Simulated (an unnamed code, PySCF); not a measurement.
In(H)(Cl)2(MeCN) (C₂H₄Cl₂InN), SMILES N#CC.[Cl][InH][Cl] (of its parts, which are bonded in the computed structure), neutral, multiplicity 1. Atoms are numbered in the order given.

```xyz
10

In    -0.8614     0.4915     0.2082
H     -2.4358    -0.0364     0.6137
Cl     0.6005     1.4148     1.8235
Cl    -0.3162     1.2360    -1.9710
C      2.2252    -3.3006    -0.3966
C      1.1955    -2.3094    -0.1771
N      0.3812    -1.5126    -0.0043
H      2.9525    -3.2658     0.4270
H      2.7418    -3.0890    -1.3439
H      1.7774    -4.3033    -0.4439
```

Geometry: PBE0-D3(BJ)/def2-SVP. The structure was generated by enumeration; whether it is a known compound was not checked. The def2 effective core potentials stand for the cores of In; spin–orbit coupling is left out.

Two levels are set side by side: PBE-D3(BJ)/def2-SVP (unnamed code) and PBE0-D3(BJ)/def2-SVP (unnamed code). Each level has its own optimised geometry; the coordinates shown are those of the second. Frequencies come from the Hessian of PySCF at each geometry. Differences are taken from unrounded values.

```
quantity                            PBE0-D3(BJ)
----------------------------------  -----------
mean bond length (Å)                      1.634
bond In1–Cl3 (Å)                          2.366
bond In1–Cl4 (Å)                          2.367
bond In1–N7 (Å)                           2.368
bond C5–C6 (Å)                            1.446
bond C6–N7 (Å)                            1.152
bond In1–H2 (Å)                           1.709
bond C5–H8 (Å)                            1.099
bond C5–H9 (Å)                            1.099
bond C5–H10 (Å)                           1.099
highest harmonic wavenumber (cm⁻¹)         3189
mean harmonic wavenumber (cm⁻¹)            1006
zero-point energy (kcal/mol)              34.50
```

Question: What does PBE-D3(BJ) give, and how far is it from PBE0-D3(BJ)? (An estimate is asked for; the answer gives what the named calculation found.)

Answer: 
```tsv
quantity	PBE-D3(BJ)	PBE-D3(BJ) minus PBE0-D3(BJ)
mean bond length (Å)	1.648	0.014
bond In1–Cl3 (Å)	2.385	0.019
bond In1–Cl4 (Å)	2.385	0.019
bond In1–N7 (Å)	2.399	0.031
bond C5–C6 (Å)	1.450	0.004
bond C6–N7 (Å)	1.166	0.014
bond In1–H2 (Å)	1.722	0.013
bond C5–H8 (Å)	1.108	0.009
bond C5–H9 (Å)	1.108	0.009
bond C5–H10 (Å)	1.108	0.009
highest harmonic wavenumber (cm⁻¹)	3090	-98
mean harmonic wavenumber (cm⁻¹)	968	-37
zero-point energy (kcal/mol)	33.22	-1.28
```

GGA bonds tend to be longer and softer than those of functionals with exact exchange. Differences between two approximate levels are no errors against the true value.
